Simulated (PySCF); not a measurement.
[PySCF 2.14.0 with density-fitted response routines: coordinates at the GFN2-xTB level; NMR shieldings at PBE0/pcSseg-1/GIAO; rapidly exchanging positions averaged; non-relativistic; single conformer; no solvent model]

References, each an isolated molecule treated in the same way: $^{1}$H, $^{13}$C vs TMS. Acid and N–H amide carbonyl carbons lie up to 10 ppm further downfield in solution (hydrogen bonding). Shifts are as computed. Against solution values, carbons near 30 ppm lie about +3 ppm off and those near 130 ppm about +5 ppm; carbons on Cl a further +6 ppm (rms about the fit 2.1 ppm; single classes can miss by 10 ppm). Of 1328 compounds with measured shifts, 309 miss one by over three times the rms of a fit or turn the order of signals round; such compounds aren't used in these exercises. Signals without a measured value on file couldn't be tested in this way; 1H shifts scatter by 0.2 ppm about their fit, and single ones miss by 0.5 ppm. Carbons bonded to Cl come out too deshielded. OH and NH positions are gas-phase values without hydrogen bonding to other molecules.

(1) Order these molecules by the shift of their most deshielded carbon-bound hydrogen, lowest δ first.
A. O=C(O)/C=C/C(F)(F)F
B. C[Si@@H](N)[SiH2]O[SiH3]
C. C=C(C#CC=O)CCl
D. O=COCC(F)=C(F)F

(2) Order these molecules by the shift of their most shielded carbon, lowest δ first.
A. Clc1cc[nH]n1
B. C=C(C(=O)O)C(F)(F)F
C. O=COCC(F)=C(F)F
D. C[Si@@H](N)[SiH2]O[SiH3]

(3) How many $^{13}$C and $^{1}$H signals does each give (equivalence by symmetry and fast rotation, but not about amide C–N or C=N bonds)? `Clc1cc[nH]n1`, `C=C(C#CC=O)CCl`, `O=COCC(F)=C(F)F`, `N#CC1=CC(=O)[C@H]1F`, `C[Si@@H](N)[SiH2]O[SiH3]`, `C=C(C(=O)O)C(F)(F)F`, `O=C(O)/C=C/C(F)(F)F`, `FC1(F)c2ccccc21`

## Answers

(1) B (0.14 ppm, hydrogen on a methyl carbon bonded to Si), A (7.16 ppm, hydrogen on a β carbon of a C=C–C=O unit), D (8.08 ppm, hydrogen on an ester carbonyl carbon), C (9.69 ppm, hydrogen on an aldehyde carbonyl carbon).

(2) D (-3.3 ppm, methyl carbon bonded to Si), C (62.5 ppm, allylic sp3 CH2 bonded to O), A (111.7 ppm, aromatic CH), B (130.5 ppm, CF3 carbon).

(3) Clc1cc[nH]n1: 3 C, 3 H; C=C(C#CC=O)CCl: 6 C, 4 H; O=COCC(F)=C(F)F: 4 C, 2 H; N#CC1=CC(=O)[C@H]1F: 5 C, 2 H; C[Si@@H](N)[SiH2]O[SiH3]: 1 C, 6 H; C=C(C(=O)O)C(F)(F)F: 4 C, 3 H; O=C(O)/C=C/C(F)(F)F: 4 C, 3 H; FC1(F)c2ccccc21: 4 C, 2 H.

Time and hardware: 8 timed runs behind this (PBE0/pcSseg-1 NMR shielding; inputs of 9 to 17 atoms) needed 14 to 37 s of wall time each (median 21 s), on one thread of various Arm Neoverse and Intel Xeon processors (where recorded). Some hosts were shared with other jobs, which can slow a run.
